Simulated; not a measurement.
Isolated molecules relaxed with PBE0-D4/def2-TZVP; ΔE leaves out vibrations. CBS: MP2 limit from def2 TZ/QZ plus the TZ coupled-cluster correction, frozen cores. This one scheme is used for every species. Functionals use def2-TZVPP. HSE06 is defined as in plane-wave codes. For Ga outer-core shells are correlated without core-valence functions, which leaves a few kJ/mol of doubt a bond. Scalar relativity is left out up to krypton. One conformer a species, not always the lowest. Close contacts that the SMILES don't draw, and that count in the energies: Ga···N 2.54 Å in `C[CH](N)[GaH2]`.

Consider the formal exchange of groups at a Ga–C bond: `C=[CH][GaH2]` + `CCN` → `C[CH](N)[GaH2]` + ethylene.

```
           level  ΔE (kJ/mol)  difference from CCSD(T)/CBS
     LDA (SPW92)         11.5                        -16.0
          PBE-D4         19.5                         -8.0
       revPBE-D4         20.4                         -7.1
        BHLYP-D4         37.2                          9.7
          revPBE         27.0                         -0.5
          r2SCAN         24.3                         -3.2
            PBE0         31.3                          3.8
         r2SCANh         27.3                         -0.2
           HSE06         31.1                          3.6
         LC-ωPBE         35.7                          8.2
     HF/def2-SVP         56.8                         29.3
CCSD(T)/def2-SVP         32.0                          4.5
   HF/def2-QZVPP         56.9                         29.4
  MP2/def2-QZVPP         29.3                          1.8
    HF/CBS(def2)         56.9                         29.4
  CCSD/CBS(def2)         31.5                          4.0
     CCSD(T)/CBS         27.5                            0
```

Largest T1 diagnostic among the species: 0.014.

Leaving LDA and LC-ωPBE aside and taking each functional with its dispersion term where it has one, the values spread over 17.7 kJ/mol, from PBE-D4 to BHLYP-D4. LDA lies −10.9 kJ/mol from PBE without D4. From BLYP to BHLYP (50 % exact exchange), in def2-TZVPP and without D4, ΔE moves by +14.6 kJ/mol.

CCSD(T)/CBS has its own doubt, a few kJ/mol and more with outer-core shells, so smaller differences from it don't rank the levels.

Wall times of runs on species here (6 to 12 atoms): revPBE-D4/def2-TZVPP single point (4 runs), 0.45 to 3.7 s each on 2 to 4 threads; BHLYP-D4/def2-TZVPP single point (4 runs), 0.7 to 5.5 s each on 2 to 4 threads; MP2/def2-QZVPP single point (3 runs), 8.5 to 11 s each on 2 to 4 threads, plus one NVIDIA H100 GPU for one of the runs; PBE0-D4/def2-TZVP vibrational analysis (4 runs), 12 s to 2 min each on 2 to 4 threads, plus one NVIDIA H100 GPU for one of the runs. They ran on AMD EPYC 7R13 or Arm Neoverse V2 (where recorded). Some hosts and some GPUs were shared, so the times are rough. The program was a development build.
